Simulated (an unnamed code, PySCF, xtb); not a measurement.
Protons, H atoms and electrons added to or taken from [GeH4]. Gas-phase values, no solvent. Strings in code marks are SMILES.

Quantity: gas-phase deprotonation enthalpy at 298 K, in eV. Thermal and zero-point terms are GFN2-xTB rigid-rotor harmonic values (xtb), the same for all levels. GFN2-xTB makes the Ge–H stretches of the anion far too soft (908 to 988 cm^-1, against 2058 to 2167 cm^-1 in GeH4), so its zero-point energy is too small and all enthalpies here are too low by the same amount. Levels without diffuse functions put anions too high.

Level 1: B3LYP/3-21G // B3LYP-D3(BJ)/def2-TZVPD (PySCF)
Level 2: BP86/6-31G* // B3LYP-D3(BJ)/def2-TZVPD (PySCF)
Level 3: HF/3-21G // B3LYP-D3(BJ)/def2-TZVPD (PySCF)
Level 4: HF/aug-cc-pVTZ // B3LYP-D3(BJ)/def2-TZVPD (unnamed code)

| species | level 2 | level 3 | level 4 |
|---|---|---|---|
| proton removed from Ge1: `[GeH3-]` | 15.45 | 15.83 | 15.77 |

**Question.** What does level 1 give for each?

**Answer.** 
- proton removed from Ge1: `[GeH3-]`: 15.88
